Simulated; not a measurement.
Reactions of C2H3F2NSn (`[CH3][Sn]([F])([F])[C]#N`).

Computed with an electronic-structure code on PBE0-D4/def2-TZVP structures; ΔE is electronic, products minus reactants. CCSD(T)/CBS is the MP2 limit (def2-TZVPP, def2-QZVPP) plus CCSD(T) − MP2 in def2-TZVPP, frozen cores. This one scheme is used for every species, atoms too. DFT in def2-TZVPP. Open shells (•) are unrestricted, without spin–orbit coupling. Spin–orbit coupling would lower the free atoms: a little for C, F; strongly for Sn. Elements past krypton have def2 core potentials. Bonds to I, Sn are less sure, by a few kJ/mol each and by 10 to 20 or more in all where they break to atoms, as the def2 sets lack core-valence functions. One conformer a species, not always the lowest.

```csv
reaction,B2PLYP (kJ/mol),r2SCAN-D4 (kJ/mol),CCSD(T)/CBS(def2) (kJ/mol)
`[CH3][Sn]([F])([F])[C]#N` → 2 C• + 2 F• + 3 H• + N• + Sn•,3511,3533,3569
`[CH3][Sn]([F])([F])[C]#N` + HI → `[CH3][Sn]([F])([F])[I]` + `C#N`,-99,-105,-104
`[CH3][Sn]([F])([F])[C]#N` + `C=C[Si](N)(O)Cl` → `C=C[Si](N)(Cl)OC` + `N#[C][SnH]([F])[F]`,101,102,108
`[CH3][Sn]([F])([F])[C]#N` + `CS(=O)(=O)c1ccccc1` → `Cc1ccc(S(C)(=O)=O)cc1` + `N#[C][SnH]([F])[F]`,40,37,43
`[CH3][Sn]([F])([F])[C]#N` + `C#N` → `N#[C][Sn]([F])([F])[C]#N` + CH₄,12,14,15
`[CH3][Sn]([F])([F])[C]#N` + H₂ → `N#[C][SnH]([F])[F]` + CH₄,-23,-19,-13
`[CH3][Sn]([F])([F])[C]#N` + SiH₄ → `[CH3][Sn]([F])([F])[SiH3]` + `C#N`,-18,-26,-19
`[CH3][Sn]([F])([F])[C]#N` + H–F → `N#[C][Sn]([F])([F])[F]` + CH₄,-33,-36,-22
`[CH3][Sn]([F])([F])[C]#N` → `[F][Sn][F]` + `CC#N`,-59,-47,-31
`[CH3][Sn]([F])([F])[C]#N` → `[CH2]` (triplet) + `N#[C][SnH]([F])[F]`,477,463,490
```

Largest T1 diagnostic: 0.017, for `[F][Sn][F]`.

Wall times of runs on species here (2 to 21 atoms): PBE0-D4/def2-TZVPP single point (19 runs), 0.05 to 11 s each on 2 to 4 threads, plus one NVIDIA H100 GPU for 4 of the runs; PBE0-D4/def2-TZVP relaxation (19 runs), 0.15 to 64 s each on 2 to 4 threads, plus one NVIDIA H100 GPU for 6 of the runs. They ran on various AMD EPYC, Arm Neoverse and Intel Xeon processors (where recorded). Some hosts and some GPUs were shared, so the times are rough. The program was a development build.
